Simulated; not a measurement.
All-electron atom: Bk+ in [Rn] 5f9 7s1. Method: Dirac Kohn-Sham, BLYP, spin-unpolarised, spherical densities, point nucleus; open shells fill j = l - 1/2 first; computed with a radial shooting solver on a logarithmic mesh with Libxc functionals.

Unscreened Slater integrals over Kohn-Sham orbitals (eV). Large and small components are both included. Empty in this configuration: 6d3/2.

integral,value
"F0(5f7/2,5f7/2)",19.684
"F2(5f7/2,5f7/2)",9.5016
"F4(5f7/2,5f7/2)",6.1250
"F6(5f7/2,5f7/2)",4.4705
"F0(5f7/2,7s1/2)",8.5141
"G3(5f7/2,7s1/2)",0.57063
"F0(5f7/2,5f5/2)",20.059
"F2(5f7/2,5f5/2)",9.7080
"F4(5f7/2,5f5/2)",6.2663
"G2(5f7/2,5f5/2)",9.6937
"G4(5f7/2,5f5/2)",6.2590
"G6(5f7/2,5f5/2)",4.5716
"F0(5f7/2,6p3/2)",15.618
"F2(5f7/2,6p3/2)",6.7649
"G2(5f7/2,6p3/2)",4.5429
"G4(5f7/2,6p3/2)",3.3006
"F0(5f7/2,6d3/2)",10.592
"F2(5f7/2,6d3/2)",3.2454
"G3(5f7/2,6d3/2)",1.4817
"G5(5f7/2,6d3/2)",1.0832
"F0(7s1/2,7s1/2)",6.7673
"F0(7s1/2,5f5/2)",8.5462
"G3(7s1/2,5f5/2)",0.51894
"F0(7s1/2,6p3/2)",8.2449
"G1(7s1/2,6p3/2)",1.0632
"F0(7s1/2,6d3/2)",7.3397
"G2(7s1/2,6d3/2)",3.0045
"F0(5f5/2,5f5/2)",20.453
"F2(5f5/2,5f5/2)",9.9343
"F4(5f5/2,5f5/2)",6.4231
"F0(5f5/2,6p3/2)",15.796
"F2(5f5/2,6p3/2)",6.7252
"G2(5f5/2,6p3/2)",4.3589
"G4(5f5/2,6p3/2)",3.1921
"F0(5f5/2,6d3/2)",10.652
"F2(5f5/2,6d3/2)",3.1517
"G1(5f5/2,6d3/2)",1.9336
"G3(5f5/2,6d3/2)",1.3667
"F0(6p3/2,6p3/2)",13.878
"F2(6p3/2,6p3/2)",7.5404
"F0(6p3/2,6d3/2)",10.101
"F2(6p3/2,6d3/2)",4.5500
"G1(6p3/2,6d3/2)",5.0342
"G3(6p3/2,6d3/2)",3.0917
"F0(6d3/2,6d3/2)",8.3607
"F2(6d3/2,6d3/2)",4.2537

Run time: the run behind this took 0.28 s of wall time on one thread (processor not recorded).
